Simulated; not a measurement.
Method: Dirac Kohn-Sham, PBE, spin-unpolarised, spherical densities, point nucleus; open shells fill j = l - 1/2 first; computed with a radial shooting solver on a logarithmic mesh with Libxc functionals. Each species is in its NIST ground configuration. Rank Rb3+, Fr3+, Cs3+, K3+ by Delta-SCF ionisation energy (eV), largest first.

Answer. K3+ 62.884, Rb3+ 53.121, Cs3+ 44.380, Fr3+ 40.100.

Timing: 8 timed runs behind this took 0.08 to 0.21 s of wall time each (median 0.14 s), on one thread (processor not recorded).
